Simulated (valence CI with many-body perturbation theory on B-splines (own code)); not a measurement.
**Pa XXVI: what each term of the Hamiltonian does**

Calculated by relativistic CI+MBPT: six valence electrons over a frozen Dirac-Fock core [Kr] 4d10 4f14, radial functions for each j: 9 s, 9 p, 8 d, 6 f, 3 g, 1 h, with the one-electron correlation potential Σ1, the two-electron term Σ2, the three-electron term Σ3, Breit, model QED; selected CI, second order for the rest, scaled by the run's own slope (own B-spline code, finite nucleus).

No measured levels were compared; by estimate levels hold to about 250 cm⁻¹ or 0.2 % of their energy and the worst to 1 %, as in measured heavy ions of charge 2 to 7; those with d or f electrons hold less well. Among the levels kept, up to 280 cm⁻¹ of a level comes from second order outside the variational space, and about a tenth of that is noise between levels of different J, which matters for small intervals. The list stops below the first excitations out of the core.

Each rung adds one term. CI alone is the Dirac-Coulomb CI over the frozen core; QED comes last and gives the full result, which names the levels. Energies are above (5s^2 5p1/2^2 5p3/2^2) J=2 on the same rung, in cm⁻¹.

Levels are named by their leading jj configuration (3d3/2^4 stands for four electrons in 3d with j = 3/2), which in mixed levels can hold well under half, so a name can repeat and another be missing.

| Level | CI alone | Σ1 | Σ2 | Σ3 | Breit | QED | Full |
| --- | --- | --- | --- | --- | --- | --- | --- |
| (5s^2 5p1/2^2 5p3/2^2) J=0 | 43799 | +62 | -1410 | -218 | +85 | -8 | 42309 |
| (5s^2 5p1/2 5p3/2^3) J=1 | 485169 | +5091 | +4320 | +235 | -5218 | +297 | 489894 |
| (5s^2 5p1/2 5p3/2^3) J=2 | 507293 | +5110 | +3672 | +68 | -5319 | +283 | 511106 |
| (5s^2 5p1/2^2 5p3/2 5d3/2) J=2 | 794224 | +3145 | +1966 | +120 | -1501 | -1098 | 796855 |
| (5s^2 5p1/2^2 5p3/2 5d3/2) J=0 | 807702 | +3162 | +1117 | +97 | -1279 | -1084 | 809715 |
| (5s^2 5p1/2^2 5p3/2 5d3/2) J=1 | 807898 | +3220 | +1364 | +111 | -1485 | -1177 | 809931 |
| (5s^2 5p1/2^2 5p3/2 5d3/2) J=3 | 812139 | +3198 | +1655 | +42 | -1618 | -1069 | 814347 |
| (5s^2 5p1/2^2 5p3/2 5d5/2) J=4 | 890492 | +4111 | +1900 | +219 | -2967 | -860 | 892895 |
| (5s^2 5p1/2^2 5p3/2 5d5/2) J=2 | 894728 | +4334 | +2360 | +317 | -2846 | -1319 | 897572 |
| (5s^2 5p1/2^2 5p3/2 5d5/2) J=3 | 960608 | +4285 | -4752 | +37 | -2971 | -875 | 956331 |
| (5s^2 5p1/2^2 5p3/2 5d5/2) J=1 | 972352 | +4357 | -2706 | -194 | -2858 | -1016 | 969935 |
| (5s^2 5p3/2^4) J=0 | 1010560 | +10210 | +7492 | +125 | -10463 | +564 | 1018480 |
| (5s 5p1/2^2 5p3/2^3) J=2 | 1033380 | +5663 | +873 | +143 | -2207 | -4122 | 1033730 |
| (5s 5p1/2^2 5p3/2^3) J=1 | 1088880 | +5938 | -2291 | -11 | -2327 | -4244 | 1085940 |

The middle columns are the shifts that each term adds.

**Question.** How does the ionisation energy move along the ladder, and which term matters most?

**Answer.** CI alone 737.22, + Σ1 739.32, + Σ2 740.24, + Σ3 739.98, + Breit 739.44, + QED 739.37 eV. The largest step is Σ1, 2.11 eV. NIST lists 760 ± 40 eV (theoretical).

Cost: the run behind this took 7.3 min (wall time) on one thread of Intel Xeon at 2.3 GHz. The host was shared with other jobs.
